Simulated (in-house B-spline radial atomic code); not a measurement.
Ds³⁺. Computed with a B-spline radial atomic code. Model: all-electron spherical atom, spin shells full or empty, radial basis limit, no spin-orbit coupling, Breit or QED, empty-state partial waves extrapolated as (l+1/2)^-4, RPA, G0W0 and static COHSEX of the highest shell as one setting changes (uncorrelated shells keep exact exchange).

Configuration taken from the isoelectronic series.

Empty levels are discrete states of a finite basis, so the steps are uneven.

Without the two-electron picture change, core correlation of heavy ions comes too large.

Given: element Ds; charge 3; filled core Rn; hamiltonian one-electron scalar X2C; mean-field start Hartree-Fock; highest l of empty states 9; nuclear rms radius 6.0522 fm; lowest nl shells left uncorrelated 0; highest mean-field shell 7s down; box radius 14.14 bohr.

Shell: 5f 7 7, 6d 5 0, 7s 1 1 (electrons up and down).

```csv
highest empty level kept (hartree),RPA correlation energy (hartree),G0W0 level (eV),G0W0 minus most complete (meV),COHSEX level (eV),linearised minus solved G0W0 (meV)
5.33,-1.1051,-39.02,420.9,-40.207,1.4
10.67,-1.7317,-39.183,258.6,-40.538,1.7
18.67,-2.2365,-39.268,173.5,-40.735,1.8
32,-3.0308,-39.337,104.6,-40.892,1.9
53.33,-3.7764,-39.369,71.9,-40.969,2
96,-4.7544,-39.403,38.6,-41.045,2
160,-5.7038,-39.42,21.3,-41.088,2.1
320,?,?,?,?,?
640,?,?,?,?,?
1333.3,-8.4116,-39.439,2.5,-41.138,2.1
3200,-9.0759,-39.44,1,-41.144,2.1
10667,-9.5807,-39.441,0,-41.147,2.1
```

What follows for highest empty level kept = 320?

RPA correlation energy -6.8013 hartree; G0W0 level -39.431 eV; G0W0 minus most complete 10.1 meV; COHSEX level -41.116 eV; linearised minus solved G0W0 2.1 meV.

What follows for highest empty level kept = 640?

RPA correlation energy -7.6173 hartree; G0W0 level -39.436 eV; G0W0 minus most complete 5.6 meV; COHSEX level -41.129 eV; linearised minus solved G0W0 2.1 meV.

Time and hardware: 12 timed runs behind this took 5.2 to 12 s of wall time each (median 9.1 s), on one thread of Arm Neoverse N1. The hosts were shared with other jobs, which can slow a run.
